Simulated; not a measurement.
Results of a calculation; reference values are marked as such.
Mean radius of the outermost occupied orbital (bohr) across the periodic table, ions of charge +1 in their NIST ground configurations, period by period with the f blocks last; some elements are not shown. Level of theory: Dirac Kohn-Sham, PBEsol, spin-unpolarised, spherical densities, finite nucleus; open shells fill j = l - 1/2 first; Fermi nuclear charge, rms radius of each element as measured or else 0.836 A^(1/3) + 0.57 fm (a radial shooting solver on a logarithmic mesh with Libxc functionals).

Li 0.581(1s)  Be 2.30(2s)  B 1.78(2s)  C 1.51(2p)  N 1.28(2p)  O 1.11(2p)  F 0.984(2p)  Ne 0.884(2p)
Mg 2.80(3s)  Al 2.38(3s)  Si 2.45(3p)  P 2.13(3p)  S 1.90(3p)  Cl 1.71(3p)  Ar 1.56(3p)
K 1.43(3p)  Ca 3.60(4s)  Sc 3.36(4s)  Ti 3.18(4s)  V 1.55(3d)  Cr 1.42(3d)  Mn 2.80(4s)  Fe 2.70(4s)  Co 1.14(3d)  Ni 1.08(3d)  Cu 1.02(3d)  Zn 2.39(4s)  Ga 2.21(4s)  Ge 2.52(4p)  As 2.28(4p)  Se 2.13(4p)  Br 1.97(4p)  Kr 1.84(4p)
Rb 1.73(4p)  Sr 3.89(5s)  Zr 3.41(5s)  Nb 2.05(4d)  Mo 1.90(4d)  Tc 3.02(5s)  Ru 1.65(4d)  Rh 1.55(4d)  Pd 1.47(4d)  Ag 1.40(4d)  Cd 2.63(5s)  In 2.47(5s)  Sn 2.82(5p)  Sb 2.60(5p)  Te 2.51(5p)  I 2.35(5p)  Xe 2.22(5p)
Cs 2.10(5p)  Ba 4.32(6s)  Lu 3.26(6s)  Hf 3.11(6s)  Ta 3.07(6s)  W 2.96(6s)  Re 2.86(6s)  Os 2.78(6s)  Ir 2.70(6s)  Pt 1.68(5d)  Au 1.60(5d)  Hg 2.50(6s)  Tl 2.38(6s)  Pb 2.77(6p)  Bi 2.59(6p)  Po 2.73(6p)  At 2.57(6p)  Rn 2.44(6p)
Fr 2.32(6p)  Ra 4.29(7s)  Lr 3.17(7s)  Rf 3.03(7s)  Db 2.91(7s)  Sg 2.81(7s)  Bh 2.71(7s)  Hs 2.62(7s)
La 2.86(5d)  Ce 2.81(5d)  Pr 4.07(6s)  Nd 4.01(6s)  Pm 3.95(6s)  Sm 3.90(6s)  Eu 3.85(6s)  Gd 3.65(6s)  Tb 3.75(6s)  Dy 3.71(6s)  Ho 3.66(6s)  Er 3.62(6s)  Tm 3.58(6s)  Yb 3.53(6s)
Ac 3.93(7s)  Th 3.71(7s)  Pa 3.75(7s)  U 3.69(7s)  Np 3.70(7s)  Pu 3.77(7s)  Am 3.71(7s)  Cm 3.47(7s)  Bk 3.62(7s)  Cf 3.57(7s)  Es 3.53(7s)  Fm 3.48(7s)  Md 3.44(7s)  No 3.40(7s)

Cost: 104 timed runs behind this took 0.04 to 5.3 s of wall time each (median 0.19 s), on one thread (processor not recorded).
